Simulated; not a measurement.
Molecule: SbF, net charge 0, triplet state. 
Coordinates optimised at B3LYP-D3(BJ)/def2-TZVP:
```xyz
2

Sb     0.0000     0.0000    -0.2906
F      0.0000     0.0000     1.6468
```
Charge 0, spin multiplicity 3.

Basis-set convergence of Hartree-Fock and CCSD(T) correlation energies (hartree) with the program. Correlated levels leave the core frozen; radicals and triplets are spin-unrestricted; no spin-orbit term is included. Frozen are the shells of the preceding noble gas and the d and f shells that filled before the atom's block. Past Kr the def2 sets carry scalar-relativistic core potentials.

| basis | functions | E(HF) | E(corr, CCSD(T)) |
|---|---|---|---|
| def2-SVPD | 55 | -338.64086 | -0.28028 |
| def2-TZVPPD | 96 | -338.77004 | -0.35490 |
| def2-QZVPPD | 154 | -338.77657 | -0.38374 |

Question: Extrapolate the correlation energy of the two largest sets (X = 3 and 4) as X^-3.

Answer: E(corr) = (64·(-0.38374) - 27·(-0.35490))/37 = -0.4048 Eh, an estimate of the basis-set limit. The largest set recovers 94.8 % of it.
